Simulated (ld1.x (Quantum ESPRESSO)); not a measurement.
**gold (Au): RRKJ pseudisation with revPBE, scalar-relativistic reference atom.**

Input for ld1.x (Quantum ESPRESSO) 7.5:

```
&input
   title='Au', zed=79., rel=1, dft='REVPBE', iswitch=3,
   config='[Xe] 4f14 5d10 5f-2 6s0.5 6p0',
   nld=4, rlderiv=2.50, eminld=-7.0, emaxld=5.0, deld=0.02
 /
 &inputp
   pseudotype=2, tm=.false., lloc=2,
   nlcc=.false.,
   file_pseudopw='Au.UPF', file_wfcaegen='ae.wfc', file_wfcncgen='nc.wfc', file_beta='beta', file_chi='chi'
 /
4
6S  1  0   0.50   0.00  1.85  1.85  0.0
5P  2  1   6.00   0.00  1.60  1.60  0.0
5F  4  3  -2.00   0.05  2.20  2.20  0.0
5D  3  2  10.00   0.00  2.30  2.30  0.0
 &test
   configts(1)='5p6 5d10 6s0.5 6p0'
 /
```

Command:

```bash
ld1.x < Au.in > Au.out
```

The program printed (shortened: banner, matrices, multipoles, cross overlaps and the repeated all-electron block are left out):

```
[... start of the log left out ...]

     normalization and overlap integrals

     s(1S/1S) =  1.000000  <r> =   0.0169  <r2> =    0.0004  r(max) =   0.0104
     s(2S/2S) =  1.000000  <r> =   0.0711  <r2> =    0.0060  r(max) =   0.0604
     s(2P/2P) =  1.000000  <r> =   0.0642  <r2> =    0.0050  r(max) =   0.0501
     s(3S/3S) =  1.000000  <r> =   0.1838  <r2> =    0.0386  r(max) =   0.1704
     s(3P/3P) =  1.000000  <r> =   0.1851  <r2> =    0.0397  r(max) =   0.1683
     s(4S/4S) =  1.000000  <r> =   0.4070  <r2> =    0.1869  r(max) =   0.3841
     s(4P/4P) =  1.000000  <r> =   0.4335  <r2> =    0.2136  r(max) =   0.4038
     s(3D/3D) =  1.000000  <r> =   0.1677  <r2> =    0.0329  r(max) =   0.1378
     s(5S/5S) =  1.000000  <r> =   0.9275  <r2> =    0.9654  r(max) =   0.8441
     s(5P/5P) =  1.000000  <r> =   1.0738  <r2> =    1.3053  r(max) =   0.9565
     s(4D/4D) =  1.000000  <r> =   0.4583  <r2> =    0.2427  r(max) =   0.4088
     s(4F/4F) =  1.000000  <r> =   0.4987  <r2> =    0.3016  r(max) =   0.3746
     s(5D/5D) =  1.000000  <r> =   1.5952  <r2> =    3.0592  r(max) =   1.2129
     s(6S/6S) =  1.000000  <r> =   2.7501  <r2> =    8.6696  r(max) =   2.2661
     s(6P/6P) =  1.000000  <r> =   4.1852  <r2> =   20.4185  r(max) =   3.2971

     ------------------------ End of All-electron run ------------------------

     --------------------- Generating NC pseudopotential ---------------------

      Generating local pot.: lloc=2, matching radius rcloc =   2.3000
     Message from routine compute phi:
     negative determinant

      ld=   0.606891 f2ae  1.132610 faenor  0.158333
           0        1280        1279   100.03820345014880

 %%%%%%%%%%%%%%%%%%%%%%%%%%%%%%%%%%%%%%%%%%%%%%%%%%%%%%%%%%%%%%%%%%%%%%%%%%%%%%
     Error in routine compute_chi (1):
     n is too large
 %%%%%%%%%%%%%%%%%%%%%%%%%%%%%%%%%%%%%%%%%%%%%%%%%%%%%%%%%%%%%%%%%%%%%%%%%%%%%%

     stopping ...
```

The run stopped because the Bessel-function wave could not be built (negative determinant in compute_phi), and the routine for χ then failed on it.

The run took about 0.8 s on one core of a shared server CPU.
